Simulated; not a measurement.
Reactions of `[CH3][GeH]([F])[SiH3]`.

Computed with an electronic-structure code on PBE0-D4/def2-TZVP structures; ΔE is electronic, products minus reactants. CCSD(T)/CBS is the MP2 limit (def2-TZVPP, def2-QZVPP) plus CCSD(T) − MP2 in def2-TZVPP, frozen cores. This one scheme is used for every species. Double bonds are as drawn, so ΔE can hold a change between cis and trans. Functionals use def2-TZVPP. B3LYP here is the variant with VWN-RPA as its local correlation; programs differ in this. Elements past krypton have def2 core potentials. For Br, Ge, Mg, Sb, Se, Sn outer-core shells are correlated without core-valence functions, which leaves a few kJ/mol of doubt a bond. Scalar relativity is left out up to krypton. One conformer a species, not always the lowest.

```
                                                                                             reaction  CCSD/CBS(def2) (kJ/mol)  B2PLYP (kJ/mol)  B3LYP-D4 (kJ/mol)  PBE0-D4 (kJ/mol)  CCSD(T)/CBS(def2) (kJ/mol)
                    `[CH3][GeH]([F])[SiH3]` + `[OH][Mg][Cl]` → `[SiH3][O][Mg][Cl]` + `[CH3][GeH2][F]`                     -112             -111               -103               -92                        -109
              `[CH3][GeH]([F])[SiH3]` + `[SiH3][NH][GeH3]` → `C[N]([SiH3])[GeH3]` + `[F][GeH2][SiH3]`                       82               81                 76                78                          82
`[CH3][GeH]([F])[SiH3]` + `[NH2][Al]([SH])[CH2]F` → `F[CH2][GeH]([F])[SiH3]` + `[CH3][Al]([NH2])[SH]`                       -2               -2                 -2                -3                          -2
                      `[CH3][GeH]([F])[SiH3]` + `F/C=C(\F)Br` → `[CH3][GeH]([F])[SiH2]F` + `F/C=C/Br`                     -223             -216               -209              -200                        -219
    `[CH3][GeH]([F])[SiH3]` + `B[CH2][SnH2][CH3]` → `[CH3][SnH2][CH2][SiH3]` + `[BH2][GeH]([CH3])[F]`                       54               61                 62                66                          57
                `[CH3][GeH]([F])[SiH3]` + `[F][SbH][SeH]` → `[CH3][GeH]([F])[SeH]` + `[F][SbH][SiH3]`                       -3               -2                  1                -3                          -2
                        `[CH3][GeH]([F])[SiH3]` + `[Cl][SbH2]` → `[SiH3][SbH][Cl]` + `[CH3][GeH2][F]`                      -24              -21                -20               -21                         -24
                                               `[CH3][GeH]([F])[SiH3]` + H₂ → `[F][GeH2][SiH3]` + CH₄                      -30              -34                -32               -30                         -26
                     `[CH3][GeH]([F])[SiH3]` + tert-butylamine → `[CH3][GeH]([F])[NH]C(C)(C)C` + SiH₄                      -18              -15                -15                -6                         -20
                        `[CH3][GeH]([F])[SiH3]` + `FCC(F)Cl` → `FC(Cl)C[SiH3]` + `[CH3][GeH]([F])[F]`                     -152             -151               -143              -138                        -153
```

Largest T1 diagnostic: 0.014, for `[F][SbH][SiH3]`.

Wall-clock times of runs on species here (2 to 22 atoms): PBE0-D4/def2-TZVPP single point (29 runs), 0.05 to 20 s each on 2 to 6 threads, plus one NVIDIA H100 GPU for 2 of the runs; B3LYP-D4/def2-TZVPP single point (29 runs), 0.1 to 22 s each on 2 to 6 threads, plus one NVIDIA H100 GPU for 2 of the runs; CCSD(T)/def2-QZVPP single point (6 runs), 0.15 to 24 s each on 2 to 4 threads, plus one NVIDIA H100 GPU for one of the runs; PBE0-D4/def2-TZVP relaxation (29 runs), 0.15 s to 3.3 min each on 2 to 6 threads, plus one NVIDIA H100 GPU for 4 of the runs; CCSD(T)/def2-TZVPP single point (29 runs), 0.1 s to 10 min each on 2 to 6 threads, plus one NVIDIA H100 GPU for 6 of the runs; PBE0-D4/def2-TZVP vibrational analysis (20 runs), 0.15 s to 9.5 min each on 2 to 4 threads. They ran on various AMD EPYC and Arm Neoverse processors (where recorded). Some hosts and some GPUs were shared, so the times are rough. The program was a development build.
